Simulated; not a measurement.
The same ligand exchange along the group B, Al, Ga.

Gas-phase electronic energies from the program, PBE0-D4/def2-TZVP geometries. CCSD(T)/CBS adds triple-zeta CCSD(T) − MP2 to the extrapolated MP2 energy (def2 sets, frozen cores). This one scheme is used for every species. Functionals use def2-TZVPP. B3LYP here is the variant with VWN-RPA as its local correlation; programs differ in this. For Ga outer-core shells are correlated without core-valence functions, which leaves a few kJ/mol of doubt a bond. Scalar relativity is left out up to krypton. One conformer a species, not always the lowest.

```tsv
reaction	CCSD(T)/CBS(def2) (kcal/mol)
`COB(O)O` + NH₃ → `NB(O)O` + CH₃OH	9.6
`C[O][Al]([OH])[OH]` + NH₃ → `[NH2][Al]([OH])[OH]` + CH₃OH	10.7
`C[O][Ga]([OH])[OH]` + NH₃ → `[NH2][Ga]([OH])[OH]` + CH₃OH	?
```

(1) Fill in the missing values. (Best estimate.)

Largest T1 diagnostic: 0.014, for `C[O][Ga]([OH])[OH]`.

## Answers

(1) The program gave: `C[O][Ga]([OH])[OH]` + NH₃ → `[NH2][Ga]([OH])[OH]` + CH₃OH: +3.6 kcal/mol.

Wall-clock times of runs on species here: PBE0-D4/def2-TZVP vibrational analysis (7 runs), 7.5 s to 2.7 min each. They ran on 2 to 4 threads of various AMD EPYC and Arm Neoverse processors (where recorded). Some shared hosts; development build.
